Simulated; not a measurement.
Consider the formal exchange of groups at a Ga–C bond: `F[CH]([GaH2])[SiH2]Cl` + `IC1CO1` → `[GaH2][CH]1CO1` + `FC(I)[SiH2]Cl`.

Program: an electronic-structure code. Geometries: PBE0-D4/def2-TZVP. ΔE: electronic, gas phase. CCSD(T)/CBS adds triple-zeta CCSD(T) − MP2 to the extrapolated MP2 energy (def2 sets, frozen cores). Functionals use def2-TZVPP. def2 core potentials past Kr. For Ga, I outer-core shells are correlated without core-valence functions, which leaves a few kJ/mol of doubt a bond. Scalar relativity is left out up to krypton. One conformer a species, not always the lowest.

`F[CH]([GaH2])[SiH2]Cl`:

Cartesian coordinates in Å:
```
F -1.316 1.417 0.252
C -0.202 0.688 -0.181
Ga 1.264 0.757 1.176
Si -0.699 -1.051 -0.669
Cl -2.101 -1.047 -2.170
H 0.194 1.181 -1.083
H 2.616 0.034 0.846
H 1.010 1.540 2.503
H -1.285 -1.774 0.485
H 0.517 -1.747 -1.157
```

`IC1CO1`:

```xyz
7

I    -0.681   -1.861    1.394
C     0.210   -0.101    0.603
C    -0.039    0.298   -0.772
O    -0.614    0.981    0.346
H     1.146    0.104    1.111
H    -0.738   -0.281   -1.366
H     0.715    0.860   -1.315
```

`[GaH2][CH]1CO1`:

```xyz
9

Ga   -0.227   -1.597   -0.344
C     0.588    0.189   -0.195
C    -0.203    1.312    0.346
O     0.762    0.687    1.148
H     0.101   -2.535   -1.559
H    -1.229   -2.020    0.786
H     1.405    0.484   -0.853
H    -1.237    1.158    0.649
H     0.040    2.322    0.024
```

`FC(I)[SiH2]Cl`:

Cartesian coordinates in Å:
```
F 0.494 -1.719 0.861
C 0.157 -0.391 0.857
I 1.814 0.784 1.564
Si -0.304 0.147 -0.903
Cl -1.079 2.036 -0.800
H -0.630 -0.225 1.594
H 0.901 0.134 -1.757
H -1.352 -0.766 -1.416
```

```json
{"level": "r2SCAN-D4", "ΔE (eV)": "0.08"}
{"level": "PBE0-D4", "ΔE (eV)": "0.08"}
{"level": "SCS-MP2/def2-QZVPP", "ΔE (eV)": "0.02"}
{"level": "HF/CBS(def2)", "ΔE (eV)": "0.07"}
```

(1) What does CCSD(T)/CBS give? (An estimate is asked.)

Largest T1 diagnostic among the species: 0.013.

## Answers

(1) The calculation gave: +0.03 eV. The listed levels differ from it by 0.05, 0.05, -0.01, 0.04 eV.

CCSD(T)/CBS has its own doubt, a few kJ/mol and more with outer-core shells, so smaller differences from it don't rank the levels.

Wall-clock times of runs on species here (7 to 10 atoms): PBE0-D4/def2-TZVPP single point (4 runs), 3.3 to 4.9 s each; r2SCAN-D4/def2-TZVPP single point (4 runs), 5.5 to 7 s each; MP2/def2-QZVPP single point (4 runs), 19 to 29 s each; PBE0-D4/def2-TZVP relaxation (4 runs), 31 s to 1.7 min each; PBE0-D4/def2-TZVP vibrational analysis (3 runs), 2 to 2.5 min each; CCSD(T)/def2-TZVPP single point (4 runs), 2 to 5 min each. They ran on 2 to 4 threads of Arm Neoverse V1 or Arm Neoverse V2 (where recorded). Some hosts were shared, so the times are rough. The program was a development build.
